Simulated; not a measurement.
Reactions of CH$_{4}$BFSSi (`FB1SC1[SiH3]`).

Program: an electronic-structure code. Geometries: PBE0-D4/def2-TZVP. ΔE: electronic, gas phase. CCSD(T)/CBS is the MP2 limit (def2-TZVPP, def2-QZVPP) plus CCSD(T) − MP2 in def2-TZVPP, frozen cores. This one scheme is used for every species, atoms too. Functionals use def2-TZVPP. B3LYP here is the variant with VWN-RPA as its local correlation; programs differ in this. No spin–orbit coupling; open shells (•) take unrestricted orbitals. Spin–orbit coupling would lower the free atoms: a little for B, C, F, S, Si. For Sc outer-core shells are correlated without core-valence functions, so the limit isn't a true one: a few kJ/mol of doubt a bond, and 10 to 20 or more in all where bonds break to atoms. Scalar relativity is left out up to krypton. One conformer a species, not always the lowest.

| reaction | B3LYP-D4 (eV) | HF/CBS(def2) (eV) | ωB97X-V (eV) | CCSD(T)/CBS(def2) (eV) |
| --- | --- | --- | --- | --- |
| `FB1SC1[SiH3]` + `FC1O[SiH2]1` → `F[C@H]1O[Si@H]1[SiH3]` + `FB1CS1` | -0.03 | 0.08 | -0.02 | 0.02 |
| `FB1SC1[SiH3]` + `[OH][Sc]([Cl])[Cl]` → `[SiH3][O][Sc]([Cl])[Cl]` + `FB1CS1` | -1.06 | -1.30 | -1.03 | -1.06 |
| `FB1SC1[SiH3]` + `[AlH2][CH]1C[SiH2]1` → `[AlH2][C@@H]1[SiH2][C@H]1[SiH3]` + `FB1CS1` | -0.07 | -0.06 | -0.08 | -0.08 |
| `FB1SC1[SiH3]` + `[SiH3]P` → `[SiH3]P[SiH3]` + `FB1CS1` | -0.22 | -0.15 | -0.23 | -0.22 |
| `FB1SC1[SiH3]` + `OB(Cl)CF` → `FCB(Cl)O[SiH3]` + `FB1CS1` | -0.98 | -1.19 | -0.96 | -0.95 |
| `FB1SC1[SiH3]` → B• + C• + F• + 4 H• + S• + Si• | 34.28 | 25.50 | 34.55 | 34.27 |
| `FB1SC1[SiH3]` + `N[SiH](Cl)Cl` → `[SiH3]N[SiH](Cl)Cl` + `FB1CS1` | -0.50 | -0.59 | -0.49 | -0.48 |
| `FB1SC1[SiH3]` → `FB1CS1` + `[SiH2]` | 2.46 | 2.30 | 2.60 | 2.53 |
| `FB1SC1[SiH3]` + CH₄ → `CC1SB1F` + SiH₄ | 0.48 | 0.43 | 0.46 | 0.50 |
| `FB1SC1[SiH3]` + H₂ → `FB1CS1` + SiH₄ | -0.17 | -0.41 | -0.19 | -0.13 |

Largest T1 diagnostic: 0.016, for `F[C@H]1O[Si@H]1[SiH3]`.

Wall-clock times of runs on species here (2 to 14 atoms): PBE0-D4/def2-TZVPP single point (19 runs), 0.05 to 6 s each on 2 to 4 threads; CCSD(T)/def2-QZVPP single point (5 runs), 0.15 to 16 s each on 2 threads, plus one NVIDIA H100 GPU for one of the runs; PBE0-D4/def2-TZVP relaxation (19 runs), 0.15 to 54 s each on 2 to 4 threads; PBE0-D4/def2-TZVP vibrational analysis (15 runs), 0.15 s to 3.6 min each on 2 to 4 threads. They ran on various AMD EPYC and Arm Neoverse processors (where recorded). Some hosts and some GPUs were shared with other jobs. The program was a development build.
